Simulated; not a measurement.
Question: The mean radii <r> (bohr) of the occupied orbitals of an atom or ion are listed with their occupations. Method: scalar-relativistic Kohn-Sham, BLYP, spin-polarised, spherical densities, finite nucleus; Fermi nuclear charge, rms radius of each element as measured or else 0.836 A^(1/3) + 0.57 fm; computed with a radial shooting solver on a logarithmic mesh with Libxc functionals.

orbital  occ.      <r>
1s up       1  0.01410
1s down     1  0.01410
2s up       1  0.05923
2s down     1  0.05923
2p up       3  0.05486
2p down     3  0.05486
3s up       1   0.1528
3s down     1   0.1528
3p up       3   0.1565
3p down     3   0.1565
3d up       5   0.1422
3d down     5   0.1422
4s up       1   0.3318
4s down     1   0.3318
4p up       3   0.3565
4p down     3   0.3565
4d up       5   0.3707
4d down     5   0.3707
4f up       7   0.3702
4f down     7   0.3702
5s up       1   0.6973
5s down     1   0.6973
5p up       3   0.7846
5p down     3   0.7845
5d up       5   0.9282
5d down     5   0.9280
6s up       1    1.522
6s down     1    1.520
6p up       3    1.832
6p down     3    1.825
7s up       1    3.302

Name the element and its charge. Open shells, if any, are filled with parallel spins first.

Answer: Z = 90, thorium, charge +3: Th3+ in [Rn] 7s1. The 1s radius gives Z: for a bare nucleus <r> = (2 gamma + 1)/(2Z) with gamma = sqrt(1 - (Z/c)^2), 0.01393 bohr for Z = 90, and screening makes it slightly larger (0.01410 here). The occupations add up to 87, and the charge is Z minus that.

Time and hardware: the calculation behind this took 0.41 s of wall time on one thread (processor not recorded).
